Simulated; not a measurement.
Task: Charge is removed step by step from the 4d5/2 level of Pd3+, starting from [Kr] 4d(3/2: 4, 5/2: 3). Code: a radial shooting solver on a logarithmic mesh with Libxc functionals. Model: Dirac Kohn-Sham, LDA (Slater exchange, Perdew-Wang correlation), spin-unpolarised, spherical densities, finite nucleus; Fermi nuclear charge, rms radius 4.5318 fm. At the starting occupation the eigenvalue is -41.564 eV. Estimate the energy to remove one whole electron from this level, the eigenvalue at the end, and how far E(n) bends from a straight line.

Result: Delta-SCF 49.240 eV; final eigenvalue -57.118 eV; the deviation from the straight line is -1.945 eV at 0.5 electron removed, the largest on the grid computed. Slater's transition state (half an electron removed) gives 49.189 eV. Integrating minus the eigenvalue over the occupation (Janak's theorem) gives 49.240 eV. The mean slope of the eigenvalue, de/dn, is 15.6 eV per electron. Ionisation energy of Pd3+ in the NIST Atomic Spectra Database: 46 eV (theoretical).

Beside tabulated values, note that spin-unpolarised runs miss the spin-polarisation part of the exchange energy of open shells.

Time and hardware: 11 timed runs behind this needed 0.09 to 0.1 s of wall time each (median 0.1 s), on one thread (processor not recorded).
